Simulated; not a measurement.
Reactions of C₅H₁₀ (`C/C=C\CC`).

Program: an electronic-structure code. Geometries: PBE0-D4/def2-TZVP. ΔE: electronic, gas phase. CBS: MP2 limit from def2 TZ/QZ plus the TZ coupled-cluster correction, frozen cores. This one scheme is used for every species, atoms too. Double bonds are as drawn, so ΔE can hold a change between cis and trans. DFT in def2-TZVPP. B3LYP here is the variant with VWN-RPA as its local correlation; programs differ in this. Open shells (•) are unrestricted, without spin–orbit coupling. Spin–orbit coupling would lower the free atoms: a little for C. One conformer a species, not always the lowest.

| reaction | ωB97X-V (kJ/mol) | CCSD/CBS(def2) (kJ/mol) | B3LYP-D4 (kJ/mol) | CCSD(T)/CBS(def2) (kJ/mol) |
| --- | --- | --- | --- | --- |
| `C/C=C\CC` → `C[C@H]1C[C@@H]1C` | 7 | 21 | 30 | 22 |
| `C/C=C\CC` → `C=CC(C)C` | 2 | 0 | 5 | 0 |
| `C/C=C\CC` + `O[Si](F)(Cl)Cl` → `CO[Si](F)(Cl)Cl` + `C/C=C\C` | 46 | 52 | 43 | 52 |
| `C/C=C\CC` → `C=CCC` + `[CH2]` (triplet) | 451 | 429 | 434 | 440 |
| `C/C=C\CC` + H₂ → `C/C=C\C` + CH₄ | -70 | -72 | -73 | -68 |
| `C/C=C\CC` + `CC(C)C` → `CC/C=C\C(C)(C)C` + CH₄ | 0 | 0 | 1 | -5 |
| `C/C=C\CC` → `CC1CCC1` | 8 | 20 | 34 | 21 |
| `C/C=C\CC` + `CCC` → `C/C=C\CCC` + `CC` | -1 | -1 | -2 | -1 |
| `C/C=C\CC` + `CC` → `C/C=C\CCC` + CH₄ | -9 | -9 | -9 | -11 |
| `C/C=C\CC` → 5 C• + 10 H• | 6068 | 5992 | 6082 | 6064 |

Largest T1 diagnostic: 0.011, for `[CH2]` (triplet).

Wall-clock times of runs on species here (2 to 24 atoms): PBE0-D4/def2-TZVPP single point (16 runs), 0.05 to 7.5 s each on 2 to 4 threads, plus one NVIDIA H100 GPU for 2 of the runs; PBE0-D4/def2-TZVP vibrational analysis (11 runs), 0.15 s to 4.2 min each on 2 to 4 threads. They ran on various AMD EPYC, Arm Neoverse and Intel Xeon processors (where recorded). Some hosts and some GPUs were shared, so the times are rough. The program was a development build.
